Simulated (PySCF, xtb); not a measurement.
Ga(H)(OH)2(NH3) (GaH₆NO₂), SMILES N.[OH][GaH][OH] (of its parts, which are bonded in the computed structure), neutral, multiplicity 1.

GFN2-xTB (xtb 6.7.1) at its own geometry gives an orbital gap of 7.17 eV and a dipole moment of 3.31 D.

Geometry optimised at TPSSh-D3(BJ)/def2-SVP. The structure was generated by enumeration; whether it is a known compound was not checked. The values are those of a single conformer.

Question: What does PBE/def2-TZVP in PySCF give? (The exact figures need the calculation; the answer reports its results.)

Answer: gap 5.21 eV (levels -5.88 and -0.67 eV), dipole 3.64 D.
